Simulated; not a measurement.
A set of 12 reactions (bond dissociation), with CCSD(T)/CBS values in kJ/mol:

| reaction | ΔE |
| --- | --- |
| `CSSS` → `[SH]`• + `CS[S]`• | 222.6 |
| `F[C](F)(F)[GeH3]` → `F[C](F)F`• + `[GeH3]`• | 341.3 |
| `C[CH](C)[Ga]([CH3])[Cl]` → `C[CH]C`• + `[CH3][Ga][Cl]`• | 311.1 |
| `C[SiH2]F` → `[CH3]`• + `F[SiH2]`• | 413.3 |
| `N[SiH](O)[SiH2]F` → `F[SiH2]`• + `N[SiH]O`• | 341.8 |
| `O[Si](O)(Cl)Cl` → Cl• + `O[Si](O)Cl`• | 493.9 |
| `C[O][Ga]([CH3])[Cl]` → `[CH3][Ga][Cl]`• + `C[O]`• | 414.6 |
| `N[Si](F)(F)Cl` → F• + `N[Si](F)Cl`• | 688.6 |
| `FB(S)S` → `S[B]S`• + F• | 685.1 |
| `[CH]F` → `[C]F`• + H• | 335.7 |
| `BN(C)C` → `[BH2]`• + `C[N]C`• | 586.3 |
| `O[SiH](O)O[Si](F)(F)F` → `[O][SiH](O)O`• + `F[Si](F)F`• | 641.7 |

Calculated with an electronic-structure code (gas phase, PBE0-D4/def2-TZVP geometries, no zero-point term in ΔE). CBS: MP2 limit from def2 TZ/QZ plus the TZ coupled-cluster correction, frozen cores. Small cases extrapolate CCSD(T) itself. Functionals use def2-TZVPP. B3LYP here is the variant with VWN-RPA as its local correlation; programs differ in this. No spin–orbit coupling; open shells (•) take unrestricted orbitals. Spin–orbit coupling would lower the free atoms: a little for Cl, F. Bonds to Ga, Ge are less sure, by a few kJ/mol each and by 10 to 20 or more in all where they break to atoms, as the def2 sets lack core-valence functions. Scalar relativity is left out up to krypton. One conformer a species, not always the lowest.

Problem. Give the mean, mean absolute and largest difference (level minus CCSD(T)/CBS, kJ/mol) for: PBE-D4, r2SCAN-D4, PBE0-D4, ωB97X-V, ωB97M-V, B2PLYP, PBE, r2SCAN, PBE0, B3LYP, MP2/def2-TZVPP, CCSD/def2-TZVPP, HF/def2-QZVPP, SCS-MP2/def2-QZVPP. (An estimate is asked.)

Solution. The program gave:
```
             level    mean  mean absolute  largest
            PBE-D4   -22.1           23.4    -55.7
         r2SCAN-D4   -31.2           31.2    -50.1
           PBE0-D4   -23.4           23.4    -42.6
           ωB97X-V    -8.4            9.1    -21.8
           ωB97M-V    -5.0            7.6    -27.9
            B2PLYP   -23.0           23.0    -39.0
               PBE   -29.2           29.2    -67.0
            r2SCAN   -33.2           33.2    -54.4
              PBE0   -29.6           29.6    -50.5
             B3LYP   -38.3           38.3    -66.3
    MP2/def2-TZVPP     6.0           11.8     26.3
   CCSD/def2-TZVPP   -21.9           21.9    -31.8
     HF/def2-QZVPP  -133.5          133.5   -170.3
SCS-MP2/def2-QZVPP     7.1            7.6     19.8
```

The largest T1 diagnostic in the set is 0.022, for `CS[S]`• (customary mark 0.045).

CCSD(T)/CBS is a level of theory with its own doubt, and the functionals carry their triple-zeta basis error, so these figures describe this set and don't rank the functionals.

Wall-clock times of runs on species here (2 to 16 atoms): PBE-D4/def2-TZVPP single point (30 runs), 0.45 to 9.5 s each on 2 to 4 threads, plus one NVIDIA H100 GPU for 2 of the runs; wB97X-V/def2-TZVPP single point (30 runs), 0.91 to 51 s each on 2 to 4 threads, plus one NVIDIA H100 GPU for 2 of the runs; MP2/def2-QZVPP single point (21 runs), 3.6 to 70 s each on 2 to 4 threads, plus one NVIDIA H100 GPU for 2 of the runs; PBE0-D4/def2-TZVP vibrational analysis (28 runs), 1.7 s to 5 min each on 2 to 4 threads, plus one NVIDIA H100 GPU for 2 of the runs. They ran on various AMD EPYC, Arm Neoverse and Intel Xeon processors (where recorded). Some hosts and some GPUs were shared with other jobs. The program was a development build.
